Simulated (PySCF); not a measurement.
## Fine-structure interval of Fm⁶⁹⁺ by level of theory

Fm⁶⁹⁺ [Ar] 3d10 4s2 4p1 [4p1/2^1, M_J = 1/2] → Fm⁶⁹⁺ [Ar] 3d10 4s2 4p1 [4p3/2^1, M_J = 3/2], as a difference of total energies. Computed with PySCF 2.14 in an even-tempered Gaussian basis (15 s from 14 bohr⁻², ratio 2.8; 14 p from 18 bohr⁻², ratio 2.8; 8 d from 32 bohr⁻², ratio 2.8; 4 f from 72 bohr⁻², ratio 3), with the two-component X2C-1e Hamiltonian. Correlated levels: [Ne] frozen; the 70 highest virtual spinors dropped. "Screened" scales the spin-orbit matrix elements by Boettger's factors to mimic the two-electron term; Breit and QED terms are absent.

| method | fine-structure interval (cm⁻¹) |
| --- | --- |
| GHF (screened spin-orbit) | 3996200 |
| GMP2 (screened spin-orbit) | 3991800 |
| GHF (bare spin-orbit) | 4098800 |
